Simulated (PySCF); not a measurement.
C₂H₉FGeSi.
Numbering: `[CH3:1][SiH2:2][GeH2:3][CH2:4][F:5]` (hydrogens: H6, H7, H8 on C1; H9, H10 on Si2; H11, H12 on Ge3; H13, H14 on C4)

Method: PBE0-D3(BJ)/def2-SVP geometry optimisation, gas phase in PySCF.

Problem. What internal coordinates does the optimisation give?

Solution. 
| bond | length (Å) |
| --- | --- |
| C1–Si2 | 1.884 |
| Si2–Ge3 | 2.383 |
| Ge3–C4 | 1.983 |
| C4–F5 | 1.382 |
| C1–H6, C1–H7, C1–H8 | 1.101 |
| Si2–H9, Si2–H10 | 1.496 |
| Ge3–H11, Ge3–H12 | 1.543 |
| C4–H13, C4–H14 | 1.103 |

Bonds in one row agree within 0.01 Å and their mean is given. A selection of angles:
| angle | degrees |
| --- | --- |
| Si2–C1–H6 | 109.2 |
| Si2–C1–H7 | 111.1 |
| H6–C1–H7 | 108.5 |
| H7–C1–H8 | 108.3 |
| C1–Si2–Ge3 | 109.0 |
| C1–Si2–H9 | 110.5 |
| C1–Si2–H10 | 111.3 |
| Ge3–Si2–H9 | 108.0 |
| Ge3–Si2–H10 | 110.3 |
| H9–Si2–H10 | 107.8 |
| Si2–Ge3–C4 | 105.1 |
| Si2–Ge3–H11 | 112.8 |
| C4–Ge3–H11 | 109.3 |
| C4–Ge3–H12 | 107.8 |
| H11–Ge3–H12 | 108.1 |
| Ge3–C4–F5 | 108.9 |
| Ge3–C4–H13 | 110.1 |
| Ge3–C4–H14 | 112.0 |
| F5–C4–H13 | 108.8 |
| H13–C4–H14 | 108.0 |

Dihedral angles: C1–Si2–Ge3–C4 40° (synclinal); Si2–Ge3–C4–F5 38° (synclinal). The mirror-image conformer, all signs reversed, is as good.

Ge3 (germanium bonded to C, Si and 2 H) is distorted tetrahedral (angles from 105.1° to 113.6°). Of the pairs four or more bonds apart, F5···H6 is among the closest relative to their van der Waals radii: 2.76 Å, 103 % of the sum of Bondi's values. Si2 (SiH2 silicon) is tetrahedral (angles from 107.8° to 111.3°).

Point group: C1 (no symmetry element, even within 0.4 Å). Whether it is a minimum is left open (no frequencies). The numbers are those of one conformer.

The PBE0-D3(BJ)/def2-SVP geometry optimisation behind this (14 atoms in its input) needed 1.9 min on one thread of Arm Neoverse V2, with a peak memory of 0.53 GiB. The host was shared, so the time is rough.
